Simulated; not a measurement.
Si2+, configuration [Ne] 3s2 (the NIST ground configuration). All-electron calculation, scalar-relativistic Kohn-Sham, BLYP, spin-unpolarised, spherical densities, finite nucleus; Fermi nuclear charge, rms radius 3.1224 fm. Program: a radial shooting solver on a logarithmic mesh with Libxc functionals.

Unscreened Slater integrals over Kohn-Sham orbitals (hartree). Empty in this configuration: 3p.

| integral | value |
|---|---|
| F0(3s,3s) | 0.46226 |
| F0(3s,2p) | 0.61312 |
| G1(3s,2p) | 0.045918 |
| F0(3s,2s) | 0.60920 |
| G0(3s,2s) | 0.036453 |
| F0(3s,1s) | 0.66935 |
| G0(3s,1s) | 0.017684 |
| F0(3s,3p) | 0.42927 |
| G1(3s,3p) | 0.28415 |
| F0(2p,2p) | 1.7168 |
| F2(2p,2p) | 0.78651 |
| F0(2p,2s) | 1.6448 |
| G1(2p,2s) | 0.98101 |
| F0(2p,1s) | 2.4239 |
| G1(2p,1s) | 0.32818 |
| F0(2p,3p) | 0.54701 |
| F2(2p,3p) | 0.090114 |
| G0(2p,3p) | 0.037865 |
| G2(2p,3p) | 0.036799 |
| F0(2s,2s) | 1.5985 |
| F0(2s,1s) | 2.2632 |
| G0(2s,1s) | 0.18154 |
| F0(2s,3p) | 0.54216 |
| G1(2s,3p) | 0.029550 |
| F0(1s,1s) | 8.4597 |
| F0(1s,3p) | 0.59702 |
| G1(1s,3p) | 0.026218 |
| F0(3p,3p) | 0.40282 |
| F2(3p,3p) | 0.20576 |

Timing: the run behind this took 0.09 s of wall time on one thread (processor not recorded).
